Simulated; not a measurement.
Consider the ligand exchange at the Si–O bond: `OC(F)(Cl)O[SiH3]` + `[NH2][Sn][OH]` → `[NH2][Sn][O][SiH3]` + `OC(O)(F)Cl`.

Calculated with an electronic-structure code (gas phase, PBE0-D4/def2-TZVP geometries, no zero-point term in ΔE). CCSD(T)/CBS adds triple-zeta CCSD(T) − MP2 to the extrapolated MP2 energy (def2 sets, frozen cores). DFT in def2-TZVPP. B3LYP here is the variant with VWN-RPA as its local correlation; programs differ in this. def2 core potentials past Kr. For Sn outer-core shells are correlated without core-valence functions, which leaves a few kJ/mol of doubt a bond. Each species was taken in one conformer, which may not be the lowest.

`OC(F)(Cl)O[SiH3]`:

Cartesian coordinates in Å:
```
O -0.178 -1.672 -0.229
C -0.035 -0.847 0.849
F 0.772 -1.419 1.767
Cl -1.660 -0.690 1.579
O 0.498 0.358 0.558
Si 0.049 1.326 -0.732
H 0.708 -1.880 -0.555
H 0.717 2.615 -0.458
H -1.423 1.470 -0.781
H 0.552 0.740 -1.998
```

`[NH2][Sn][OH]`:

Cartesian coordinates in Å:
```
N 0.533 -0.469 0.789
Sn -0.665 1.150 0.608
O -1.018 0.956 -1.334
H 0.953 -0.747 1.662
H 0.795 -1.103 0.049
H -0.597 0.213 -1.774
```

`[NH2][Sn][O][SiH3]`:

Cartesian coordinates in Å:
```
N 0.153 -1.375 -1.525
Sn 1.545 0.076 -1.569
O 0.884 1.009 0.059
Si -0.245 0.974 1.225
H -0.571 -1.448 -0.824
H 0.092 -2.123 -2.198
H -1.170 -0.192 1.077
H -1.077 2.209 1.188
H 0.389 0.871 2.568
```

`OC(O)(F)Cl`:

Z-matrix (Å, degrees):
```
C
O 1 1.361
F 1 1.344 2 110.8
O 1 1.362 2 114.2 3 118.8
Cl 1 1.788 2 106.1 3 -117.4
H 2 0.966 1 107.0 3 -64.7
H 4 0.963 1 108.2 2 63.5
```

| level | ΔE (kJ/mol) |
| --- | --- |
| B3LYP-D4 | -27.5 |
| BHLYP-D4 | -31.7 |
| PBE-QIDH | -29.8 |
| PBE | -25.6 |
| PBE0 | -28.6 |
| r2SCAN0 | -29.6 |
| MP2/def2-SVP | -35.4 |
| MP2/CBS(def2) | -26.9 |

Problem. What does CCSD(T)/CBS give? (An estimate is asked.)

Solution. The program gave: -27.7 kJ/mol. The listed levels differ from it by 0.2, -4.0, -2.1, 2.1, -0.9, -1.9, -7.7, 0.8 kJ/mol.

Problem. What do rigid-rotor, harmonic-oscillator terms from PBE0-D4/def2-TZVP frequencies (298.15 K, 1 bar) make of the CCSD(T)/CBS value? (An estimate is asked.)

Solution. The program gave: ΔZPE = +2.9 kJ/mol, ΔH = -24.8 kJ/mol, ΔS = 10 J/(mol·K), ΔG = -27.7 kJ/mol. Modes under 50 cm⁻¹ make the entropy rough.

Largest T1 diagnostic among the species: 0.017.

At CCSD(T), def2-SVP lies −7.9 kJ/mol from the extrapolated value and def2-TZVPP −1.2 kJ/mol. In def2-TZVPP, CCSD(T) changes the Hartree–Fock value by +5.7 kJ/mol (the triples alone add +0.8 kJ/mol) and MP2 changes it by +6.6 kJ/mol. From PBE to PBE0 (25 % exact exchange), in def2-TZVPP and without D4, ΔE moves by −3.0 kJ/mol.

CCSD(T)/CBS has its own doubt, a few kJ/mol and more with outer-core shells, so smaller differences from it don't rank the levels.

Wall-clock times of runs on species here (6 to 10 atoms): PBE0-D4/def2-TZVPP single point (4 runs), 0.95 to 3.4 s each; BHLYP-D4/def2-TZVPP single point (4 runs), 0.95 to 3.6 s each; B3LYP-D4/def2-TZVPP single point (4 runs), 1.2 to 4.7 s each; PBE0-D4/def2-TZVP relaxation (4 runs), 8.5 to 60 s each; PBE0-D4/def2-TZVP vibrational analysis (4 runs), 26 s to 1.9 min each; CCSD(T)/def2-TZVPP single point (4 runs), 17 s to 2.2 min each. They ran on 2 to 4 threads of various AMD EPYC and Arm Neoverse processors. The hosts were shared with other jobs. The program was a development build.
